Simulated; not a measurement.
All-electron atom: Rg in [Rn] 5f14 6d10 7s1 (a chosen configuration; the ground configuration is not known).

All-electron calculation, Dirac Kohn-Sham, LDA (Slater exchange, Perdew-Wang correlation), spin-unpolarised, spherical densities, finite nucleus; Fermi nuclear charge, rms radius 6.05 fm (estimated from 0.836 A^(1/3) + 0.57 fm). Program: a radial shooting solver on a logarithmic mesh with Libxc functionals.

Energy parts (eV):
| part | energy |
|---|---|
| total | -1256490.83 |
| kinetic | 1773958.99 |
| electron-nucleus | -3462547.69 |
| Hartree | 450274.21 |
| exchange-correlation | -18176.35 |

Orbitals (lengths in bohr, moments of r in powers of bohr; <r^-3> diverges for s and p1/2):
orbital  occ.  eigenvalue (eV)       <r^4>  <r^-3>   <1/r>  small-component weight
1s1/2       2        -186579.9   6.641e-08       -   181.4                2.01e-01
2s1/2       2        -37729.62   8.010e-06       -   48.46                4.95e-02
2p1/2       2        -36779.60   4.179e-06       -   49.12                5.02e-02
2p3/2       4        -26492.05  0.00001223   71520   28.44                3.81e-02
3s1/2       2        -10072.75   0.0002884       -   17.01                1.74e-02
3p1/2       2        -9600.371   0.0002323       -   17.08                1.75e-02
3p3/2       4        -7119.593   0.0005031   19350   11.57                1.39e-02
3d3/2       4        -6367.568   0.0003031    3506   11.48                1.38e-02
3d5/2       6        -5938.202   0.0003689    2351   10.64                1.30e-02
4s1/2       2        -2852.746    0.005435       -   7.243                6.75e-03
4p1/2       2        -2620.897    0.005229       -   7.177                6.69e-03
4p3/2       4        -1916.962     0.01018    5641   5.298                5.30e-03
4d3/2       4        -1552.763    0.009671   999.0   5.133                5.07e-03
4d5/2       6        -1437.877     0.01136   645.6   4.834                4.78e-03
4f5/2       6        -959.1801    0.009375   175.2   4.621                4.43e-03
4f7/2       8        -925.5130     0.01010   158.9   4.510                4.31e-03
5s1/2       2        -727.1200     0.07936       -   3.347                2.55e-03
5p1/2       2        -623.6940     0.08675       -   3.247                2.44e-03
5p3/2       4        -422.9657      0.1689    1599   2.516                1.88e-03
5d3/2       4        -271.6008      0.2267   254.6   2.311                1.64e-03
5d5/2       6        -243.0452      0.2696   160.8   2.187                1.52e-03
5f5/2       6         -65.6856      0.6330   31.50   1.802                1.08e-03
5f7/2       8         -59.8480      0.7037   27.99   1.754                1.04e-03
6s1/2       2        -125.2123       1.448       -   1.471                7.36e-04
6p1/2       2         -88.6187       1.973       -   1.358                6.42e-04
6p3/2       4         -48.4390       4.792   295.9   1.038                4.24e-04
6d3/2       4          -8.4329       24.74   26.24  0.7445                2.20e-04
6d5/2       6          -5.6842       40.09   14.60  0.6747                1.81e-04
7s1/2       1          -8.6679       90.78       -  0.4982                9.50e-05

The highest occupied level is 6d5/2 at -5.684 eV. The electron density at the nucleus is 3.183e+07 e/bohr^3. Summed over all electrons, <r^2> = 78.75 bohr^2, which gives a Langevin (diamagnetic) susceptibility term of -62.4 x 10^-6 cm^3/mol. The density falls to 0.001 e/bohr^3 at r = 4.37 bohr.

Run time: the calculation behind this needed 0.23 s of wall time on one thread (processor not recorded).
